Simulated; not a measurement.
Cost against result

Saddle point of CH9ClSi2, singlet (CH₅ClSi ([CH3][SiH2][Cl]) + SiH₄ → Si₂H₅Cl ([SiH3][SiH2][Cl]) + CH₄; bonds formed: Si1–Si7, C2–H6; bonds broken: Si1–C2, H6–Si7), PBE0-D4/def2-TZVP structure:

Si1  (-0.959, -0.026, 0.516)
C2  (0.326, 1.627, -0.041)
H3  (-1.857, -0.447, -0.578)
H4  (-0.568, -0.646, 1.798)
Cl5  (-2.326, 1.405, 1.377)
H6  (0.458, 0.352, -0.221)
Si7  (0.702, -1.694, -0.521)
H8  (1.293, 1.672, -0.559)
H9  (-0.416, 2.168, -0.623)
H10  (0.441, 2.033, 0.961)
H11  (-0.056, -2.945, -0.217)
H12  (0.913, -1.662, -2.002)
H13  (2.050, -1.836, 0.110)
(Å)

Barriers are electronic and count from the start structure reached by relaxing down the imaginary mode.

Program: an electronic-structure code. Basis: as named in each row. Cores are frozen in the correlated methods. B3LYP uses VWN-RPA correlation. Extrapolation: Hartree–Fock as exp(−7.88 √X), correlation as X^−2.97.

Times are rough, for one single point on 8 threads of a shared host (Intel Xeon Platinum 8488C).

The estimate by CCSD(T) at an estimated basis limit (MP2 extrapolated from triple and quadruple zeta, plus CCSD(T) − MP2 in triple zeta) is 75.65 kcal/mol.

| method | basis | time (s) | barrier (kcal/mol) | method less estimate |
| --- | --- | --- | --- | --- |
| HF | STO-3G | under 1 | 157.91 | 82.26 |
| PBE-D4 | STO-3G | under 1 | 106.03 | 30.39 |
| SPW92 | def2-SVP | under 1 | 56.10 | -19.55 |
| B3LYP-D4 | 6-31G | under 1 | 79.81 | 4.16 |
| PBE-D4 | def2-SVP | under 1 | 63.42 | -12.22 |
| PBE0-D4 | def2-SVP | under 1 | 69.26 | -6.38 |
| SPW92 | def2-TZVPP | 1 | 54.71 | -20.93 |
| PBE-D4 | def2-TZVPP | 1 | 61.71 | -13.93 |
| BLYP-D4 | def2-TZVPP | 1 | 69.98 | -5.66 |
| B3LYP-D4 | def2-TZVPP | 2 | 74.09 | -1.56 |
| BHLYP-D4 | def2-TZVPP | 2 | 81.06 | 5.42 |
| r2SCAN-D4 | def2-TZVPP | 2 | 67.55 | -8.10 |
| PBE0-D4 | def2-TZVPP | 2 | 67.41 | -8.24 |
| wB97M-V | def2-SVP | 2 | 76.71 | 1.06 |
| CAM-B3LYP-D4 | def2-TZVPP | 2 | 77.77 | 2.12 |
| CCSD(T) | def2-SVP | 2 | 83.72 | 8.08 |
| r2SCAN0-D4 | def2-TZVPP | 3 | 71.24 | -4.41 |
| RPA on PBE | def2-TZVPP | 3 | 77.45 | 1.80 |
| PBE-QIDH | def2-TZVPP | 4 | 73.45 | -2.19 |
| B2PLYP | def2-TZVPP | 4 | 77.24 | 1.60 |
| B97M-V | def2-TZVPP | 4 | 70.95 | -4.70 |
| wB97X-V | def2-TZVPP | 4 | 76.31 | 0.66 |
| wB97M-V | def2-TZVPP | 5 | 75.11 | -0.53 |
| MP2 | def2-QZVPP | 17 | 75.52 | -0.12 |
| CCSD(T) | def2-TZVPP | 53 | 76.88 | 1.23 |

All methods are single points on the PBE0-D4 structures.

T1 diagnostic: at most 0.012.

Labels in which every atom is bracketed show which atoms are joined, not bond orders.
